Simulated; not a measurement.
Reactions of CH2BrFOTe, SMILES `OC(F)(Br)[TeH]`.

Gas-phase electronic energies from the program, PBE0-D4/def2-TZVP geometries. CBS: MP2 limit from def2 TZ/QZ plus the TZ coupled-cluster correction, frozen cores. This one scheme is used for every species, atoms too. DFT in def2-TZVPP. Open shells (•) are unrestricted, without spin–orbit coupling. Spin–orbit coupling would lower the free atoms: a little for C, F, O; clearly for Br; strongly for Te. def2 core potentials past Kr. Bonds to Br, I, Te are less sure, by a few kJ/mol each and by 10 to 20 or more in all where they break to atoms, as the def2 sets lack core-valence functions. Scalar relativity is left out up to krypton. One conformer a species, not always the lowest.

```
                                                                       reaction  ωB97X-V (kJ/mol)  B2PLYP (kJ/mol)  PBE0-D4 (kJ/mol)  HF/CBS(def2) (kJ/mol)  CCSD(T)/CBS(def2) (kJ/mol)
`OC(F)(Br)[TeH]` + `[NH2][Al]([F])[Cl]` → `[NH2][Al]([F])[TeH]` + `OC(F)(Cl)Br`                57               62                52                     58                          63
                             `OC(F)(Br)[TeH]` → Br• + C• + F• + 2 H• + O• + Te•              2146             2098              2152                   1274                        2163
                `OC(F)(Br)[TeH]` + `C[SiH2]Cl` → `C[SiH2][TeH]` + `OC(F)(Cl)Br`                48               53                43                     51                          53
                          `OC(F)(Br)[TeH]` + `ClCI` → `[TeH]CI` + `OC(F)(Cl)Br`               -23              -21               -22                    -27                         -22
                        `OC(F)(Br)[TeH]` + `CSBCl` → `CSB[TeH]` + `OC(F)(Cl)Br`                34               37                31                     35                          36
            `OC(F)(Br)[TeH]` + `C[SiH](N)Cl` → `C[SiH](N)[TeH]` + `OC(F)(Cl)Br`                62               67                57                     64                          66
                                     `OC(F)(Br)[TeH]` + H₂ → `OC(F)[TeH]` + HBr               -89              -93               -89                   -124                         -87
                                  `OC(F)(Br)[TeH]` + HCl → `OC(F)(Cl)Br` + H₂Te                 5               11                 8                     -3                          18
```

Largest T1 diagnostic: 0.013, for `CSB[TeH]`.

Wall times of runs on species here (2 to 11 atoms): PBE0-D4/def2-TZVPP single point (17 runs), 0.05 to 3.7 s each on 2 to 4 threads; wB97X-V/def2-TZVPP single point (17 runs), 0.15 to 11 s each on 2 to 4 threads; PBE0-D4/def2-TZVP relaxation (17 runs), 0.15 to 63 s each on 2 to 4 threads, plus one NVIDIA H100 GPU for one of the runs; CCSD(T)/def2-TZVPP single point (17 runs), 0.1 s to 4.7 min each on 2 to 4 threads, plus one NVIDIA H100 GPU for one of the runs; PBE0-D4/def2-TZVP vibrational analysis (16 runs), 0.15 s to 2.3 min each on 2 to 4 threads, plus one NVIDIA H100 GPU for one of the runs. They ran on various AMD EPYC, Arm Neoverse and Intel Xeon processors (where recorded). Some hosts and some GPUs were shared with other jobs. The program was a development build.
